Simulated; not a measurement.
`CCBCN` + CH₄ → `CCBCC` + NH₃  (formal exchange of groups at a C–N bond)

Gas-phase electronic energies from the program, PBE0-D4/def2-TZVP geometries. CCSD(T)/CBS is the MP2 limit (def2-TZVPP, def2-QZVPP) plus CCSD(T) − MP2 in def2-TZVPP, frozen cores. This one scheme is used for every species. Each species was taken in one conformer, which may not be the lowest.

```csv
species,CCSD(T)/CBS(def2) energy (Eh)
`CCBCN`,-199.66219
CH₄,-40.46206
`CCBCC`,-183.62745
NH₃,-56.50880
```

**Question.** Work out ΔE.

**Answer.** ΔE = (-183.62745) + (-56.50880) − (-199.66219) − (-40.46206) = -0.01200 Eh = -31.5 kJ/mol.

Largest T1 diagnostic among the species: 0.010.

Wall-clock times of runs on species here: CCSD(T)/def2-TZVPP single point (4 runs), 0.55 s to 20 min each. They ran on 2 to 4 threads of various AMD EPYC and Arm Neoverse processors (where recorded). Some shared hosts; development build.
